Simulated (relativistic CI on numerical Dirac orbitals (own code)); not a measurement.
# Forbidden lines of Es³⁵⁺

These numbers are calculated, not measured: Dirac-Coulomb-Breit CI, separate exchange-only KLI orbitals for each configuration, a model potential for QED, unscaled Slater integrals (own radial code, finite nucleus).

Configurations in the expansion (outside the closed core [Kr] 4d10): 4f14 5s2 5p2, 4f14 5s 5p3, 4f14 5s2 5p 5d, 4f14 5p4, 4f14 5s2 5d2, 4f14 5s 5p2 5d, 4f14 5s2 5p 5f, 4f14 5s2 5p 5g, 4f14 5s 5p2 5f, 4f14 5p2 5d2, 4f14 5s2 5f2, 4f12 5s2 5p4, 4f13 5s2 5p3, 4f14 5p3 5d, 4f14 5s 5p 5d2, 4f14 5s 5p2 5g, 4f14 5s2 5d 5f, 4f13 5s 5p4, 4f14 5s2 5p 6s, 4f14 5s2 5d 6s, 4f14 5s2 5g2, 4f14 5p2 5f2, 4f14 5s2 5p 6p, 4f14 5p3 5f, 4f14 5s2 5d 5g, 4f14 5s 5p 5d 5f, 4f13 5s 5p3 5d, 4f14 5p3 6s, 4f13 5s2 5p 5d2, 4f13 5s2 5p2 5d, 4f14 5s 5p 5d 6s, 4f14 5s2 5f 6s, 4f14 5s 5p2 6s, 4f14 5s2 5p 6d, 4f14 5p2 5g2, 4f14 5s2 6s2. Levels of other configurations are missing.

```csv
λ vac (nm),Lower,Upper,Type,A (s⁻¹),gf,Branching (%)
2.8621,4f14 5s2 5p2 3P_2 [6],4f13 5s2 5p3 3D_1 [333],E2,1.56e+07,5.73e-06,6.1
2.8684,4f14 5s2 5p2 3P_2 [6],4f13 5s2 5p3 1G_4 [328],E2,1.63e+07,1.81e-05,14.9
2.8774,4f14 5s2 5p2 3P_2 [6],4f13 5s2 5p3 3F_2 [322],E2,2.67e+07,1.66e-05,7.1
2.9229,4f14 5s2 5p2 1S_0 [7],4f13 5s2 5p3 3F_2 [322],E2,1.15e+07,7.34e-06,3.1
2.9754,4f14 5s2 5p2 3P_2 [6],4f13 5s2 5p3 1D_2 [288],E2,2.03e+07,1.35e-05,2.2
3.0035,4f14 5s2 5p2 3P_2 [6],4f13 5s2 5p3 3F_3 [281],E2,7.91e+07,7.49e-05,7.4
3.0075,4f14 5s2 5p2 3P_2 [6],4f13 5s2 5p3 3F_4 [277],E2,1.34e+08,1.64e-04,17.3
3.0241,4f14 5s2 5p2 1S_0 [7],4f13 5s2 5p3 1D_2 [288],E2,7.36e+07,5.04e-05,7.9
3.0277,4f14 5s2 5p2 1D_2 [3],4f13 5s2 5p3 1D_2 [100],E2,7.82e+07,5.37e-05,4.0
3.0293,4f14 5s2 5p2 1D_2 [3],4f13 5s2 5p3 1F_3 [99],E2,1.02e+08,9.81e-05,7.9
3.0360,4f14 5s2 5p2 3P_1 [2],4f13 5s2 5p3 3F_3 [92],E2,1.11e+08,1.07e-04,10.6
3.0503,4f14 5s2 5p2 3P_0 [1],4f13 5s2 5p3 3D_2 [32],E2,1.01e+08,7.07e-05,4.8
3.0666,4f14 5s2 5p2 1D_2 [3],4f13 5s2 5p3 3F_4 [89],E2,1.90e+07,2.41e-05,3.6
9.9974,4f14 5s2 5p2 3P_1 [2],4f14 5s2 5p2 1S_0 [7],M1,1.53e+07,2.29e-05,45.0
10.569,4f14 5s2 5p2 3P_1 [2],4f14 5s2 5p2 3P_2 [6],M1,6.74e+06,5.64e-05,21.5
10.851,4f14 5s2 5p2 1D_2 [3],4f14 5s2 5p2 3P_2 [6],E2,2.65e+06,2.34e-05,8.5
10.851,4f14 5s2 5p2 1D_2 [3],4f14 5s2 5p2 3P_2 [6],M1,6.59e+06,5.82e-05,21.0
10.966,4f13 5s2 5p3 3G_5 [31],4f13 5s2 5p3 5F_5 [88],M1,8.86e+06,1.76e-04,59.0
11.085,4f14 5s2 5p2 3P_0 [1],4f14 5s2 5p2 3P_1 [2],M1,8.31e+06,4.59e-05,100.0
11.407,4f14 5s2 5p 5d 3F°_3 [11],4f14 5s2 5p 5d 3F°_4 [26],M1,6.37e+06,1.12e-04,45.6
```

Terms are leading LS components. Brackets give the number of a level in order of energy, since labels repeat. The list gives strong lines, with weight on those to low levels, among the lowest 400 of 3072 levels, so that lines to higher ones, which can be the strongest, are missing. Levels whose partners in the same complex of configurations lie outside the list can be far off, and so can their lines. Rates are taken at the computed energies, electric ones in the length gauge.

At this charge energies of transitions that change n are usually good to better than 1 %, and those within a shell (Δn = 0) to a few per cent.

LS names give the leading component of a level, which can be under half, so a name can repeat, a term be missing and a line seem to break the LS rules.

Run time: the calculation behind this took 4.2 s (wall time) on one thread (processor not recorded).
